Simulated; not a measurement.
Gas-phase electronic energies from the program, PBE0-D4/def2-TZVP geometries. CCSD(T)/CBS is the MP2 limit (def2-TZVPP, def2-QZVPP) plus CCSD(T) − MP2 in def2-TZVPP, frozen cores. DFT in def2-TZVPP. Elements past krypton have def2 core potentials. For In, Se outer-core shells are correlated without core-valence functions, which leaves a few kJ/mol of doubt a bond. Scalar relativity is left out up to krypton. Each species was taken in one conformer, which may not be the lowest.

`O=C([SiH3])[SeH]` + `[OH][In]([OH])[OH]` → `[OH][In]([OH])[O][SiH3]` + `O=C[SeH]`  (ligand exchange at the Si–C bond)

`O=C([SiH3])[SeH]`:

Cartesian coordinates in Å:
```
O 0.283 1.224 1.719
C 0.052 0.293 1.006
Si 0.152 0.460 -0.910
Se -0.446 -1.428 1.793
H -0.112 -0.845 -1.565
H -0.867 1.460 -1.309
H 1.515 0.945 -1.233
H -0.577 -2.108 0.499
```

`[OH][In]([OH])[OH]`:

Z-matrix (Å, degrees):
```
In
O 1 1.973
O 1 1.973 2 120.0
O 1 1.972 2 120.0 3 -180.0
H 2 0.961 1 112.1 3 0.0
H 3 0.961 1 112.1 2 -180.0
H 4 0.961 1 112.2 2 0.0
```

`[OH][In]([OH])[O][SiH3]`:

Z-matrix (Å, degrees):
```
Si
O 1 1.629
H 1 1.497 2 111.0
H 1 1.488 2 110.6 3 119.6
H 1 1.488 2 110.6 3 -119.6
In 2 1.969 1 134.0 3 -0.4
O 6 1.960 2 117.9 1 -179.5
O 6 1.973 2 119.0 1 0.5
H 7 0.961 6 111.7 2 -180.0
H 8 0.961 6 111.7 2 -0.0
```

`O=C[SeH]`:

Z-matrix (Å, degrees):
```
C
O 1 1.189
Se 1 1.928 2 123.0
H 1 1.105 2 124.0 3 -180.0
H 3 1.469 1 93.4 2 179.9
```

CCSD(T)/CBS gives -107.7 kJ/mol.

Q: Another level gave -109.4 kJ/mol. Which?
A. PBE/def2-TZVPP
B. CCSD/def2-TZVPP
C. B2PLYP/def2-TZVPP
D. HF/def2-TZVPP

A: C. B2PLYP -109.4, PBE -88.4, CCSD/def2-TZVPP -115.1, HF/def2-TZVPP -137.9 kJ/mol.

Largest T1 diagnostic among the species: 0.017.

From PBE to PBE0 (25 % exact exchange), in def2-TZVPP and without D4, ΔE moves by −11.9 kJ/mol. In def2-TZVPP, CCSD(T) changes the Hartree–Fock value by +27.9 kJ/mol (the triples alone add +5.1 kJ/mol) and MP2 changes it by +26.3 kJ/mol.

CCSD(T)/CBS has its own doubt, a few kJ/mol and more with outer-core shells, so smaller differences from it don't rank the levels.

Wall times of runs on species here (5 to 10 atoms): PBE0-D4/def2-TZVPP single point (4 runs), 2.5 to 4 s each; MP2/def2-QZVPP single point (3 runs), 16 to 23 s each; PBE0-D4/def2-TZVP relaxation (4 runs), 20 s to 1.7 min each; PBE0-D4/def2-TZVP vibrational analysis (3 runs), 69 s to 4.6 min each. They ran on 2 to 4 threads of Arm Neoverse N1 or Arm Neoverse V1 (where recorded). Some hosts were shared, and the program was a development build.
